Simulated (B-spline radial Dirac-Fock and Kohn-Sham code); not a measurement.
## Auger decay of the K hole in Rn²⁺

System: the Rn²⁺ ion in the configuration [Xe] 4f14 5d10 6s2 6p4.

Model: independent-particle radiative and Coulomb Auger rates from relativistic LDA hole-state orbitals, with Dirac-Fock energies. Program: a B-spline atomic structure program. Kinetic energies are configuration averages from the vacuum level; the two-hole energies are estimated from single-hole states. The rates lack the Breit term, which in heavy atoms raises K-L1L1 and K-L1L2.

```
transition  kinetic energy (eV)  width (meV)  share (%)
    K-L1L1              61975.2          169        9.1
    K-L1L2              62706.1          257       13.8
    K-L1L3              65453.2          170        9.2
    K-L2L3              66119.9          382       20.6
    K-L3L3              68862.2          134        7.2
    K-L1M1              75720.0         68.5        3.7
    K-L1M2              76029.7         59.1        3.2
    K-L2M3              77382.6         76.9        4.1
    K-L3M2              79471.4         67.9        3.7
    K-L3M3              80109.6         54.5        2.9
```

The listed channels hold 78 % of the non-radiative rate. Summed by principal shells, of 1.85 eV in all: KLL 61.0 %, KLM 26.2 %, KLN 6.6 %, KMM 2.7 %, KLO 1.4 %, KMN 1.3 %.

Values without a named source are computed, but for edge energies of neutral atoms, which are taken from tables.
